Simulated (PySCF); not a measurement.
Computed vibrations of [Hf(NC)3]+

[Hf(NC)3]+ (singlet). PySCF 2.14.0, RKS PBE0, Hf def2-SVP with ECP60, N def2-SVP, C def2-SVP; non-relativistic Hamiltonian with scalar-relativistic core potentials where named; density fitting; no spin-orbit coupling. Central differences of gradients.

```xyz
7

Hf    0.0000    0.0000    0.0000
N     2.0041    0.0000    0.0000
C     3.2078    0.0000    0.0000
N    -1.0021    1.7356    0.0000
C    -1.6039    2.7780    0.0000
N    -1.0021   -1.7356    0.0000
C    -1.6039   -2.7780    0.0000
```

Run from Python with OMP_NUM_THREADS=2. Where DIIS fails, smearing, a level shift and second-order steps follow.
It took 41 s on 2 threads of Arm Neoverse V1, with other jobs on the host.

(1) What are the harmonic wavenumbers and infrared intensities?

(2) Is this a minimum?

Results:

(1) Modes are labelled in D3h; negative numbers are unstable modes, those under 60 cm⁻¹ near the noise; a finer grid moves soft modes by up to 10 cm⁻¹.
```json
{"cm⁻¹": "-75", "km/mol": "–", "symmetry": "a2''"}
{"cm⁻¹": "68", "km/mol": "1.6", "symmetry": "e'"}
{"cm⁻¹": "68", "km/mol": "1.6", "symmetry": "e'"}
{"cm⁻¹": "146", "km/mol": "8.0", "symmetry": "a2''"}
{"cm⁻¹": "163", "km/mol": "0.0", "symmetry": "e''"}
{"cm⁻¹": "163", "km/mol": "0.0", "symmetry": "e''"}
{"cm⁻¹": "164", "km/mol": "0.0", "symmetry": "a2'"}
{"cm⁻¹": "234", "km/mol": "0.6", "symmetry": "e'"}
{"cm⁻¹": "234", "km/mol": "0.6", "symmetry": "e'"}
{"cm⁻¹": "520", "km/mol": "0.0", "symmetry": "a1'"}
{"cm⁻¹": "542", "km/mol": "168.1", "symmetry": "e'"}
{"cm⁻¹": "542", "km/mol": "168.1", "symmetry": "e'"}
{"cm⁻¹": "2021", "km/mol": "1579.5", "symmetry": "e'"}
{"cm⁻¹": "2021", "km/mol": "1579.5", "symmetry": "e'"}
{"cm⁻¹": "2077", "km/mol": "0.0", "symmetry": "a1'"}
```

(2) No: 1 unstable; the lowest moves the atoms so:
```
Hf   0.00  0.00  0.17
N    0.00  0.00 -0.37
C    0.00  0.00 -0.43
N    0.00  0.00 -0.37
C    0.00  0.00 -0.43
N    0.00  0.00 -0.37
C    0.00  0.00 -0.43
```
